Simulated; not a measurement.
Isolated molecules relaxed with PBE0-D4/def2-TZVP; ΔE leaves out vibrations. CCSD(T)/CBS is the MP2 limit (def2-TZVPP, def2-QZVPP) plus CCSD(T) − MP2 in def2-TZVPP, frozen cores. This one scheme is used for every species. Functionals use def2-TZVPP. For Se outer-core shells are correlated without core-valence functions, which leaves a few kJ/mol of doubt a bond. Scalar relativity is left out up to krypton. One conformer a species, not always the lowest.

Consider the ligand exchange at a B–C bond: `BCBN` + H₂Se → `NB[SeH]` + `BC`.

```json
{"level": "B97M-V", "ΔE (eV)": "-0.45"}
{"level": "PBE-QIDH", "ΔE (eV)": "-0.51"}
```

(1) What does CCSD(T)/CBS give? (Estimate.)

Largest T1 diagnostic among the species: 0.012.

## Answers

(1) The program gave: -0.49 eV. The listed levels differ from it by 0.04, -0.02 eV.

Leaving LDA and LC-ωPBE aside and taking each functional with its dispersion term where it has one, the values, not all of them listed here, spread over 0.06 eV, from PBE-QIDH to ωB97M-V. LDA lies +0.06 eV from PBE without D4. At CCSD(T), def2-SVP lies +0.09 eV from the extrapolated value and def2-TZVPP +0.02 eV.

CCSD(T)/CBS has its own doubt, a few kJ/mol and more with outer-core shells, so smaller differences from it don't rank the levels.

Wall times of runs on species here (3 to 11 atoms): CCSD(T)/def2-SVP single point (4 runs), 0.51 to 3.8 s each; PBE0-D4/def2-TZVP vibrational analysis (4 runs), 4.5 s to 2.4 min each. They ran on 2 threads of AMD EPYC 7R13 or Arm Neoverse V1 (where recorded). Some hosts were shared, so the times are rough. The program was a development build.
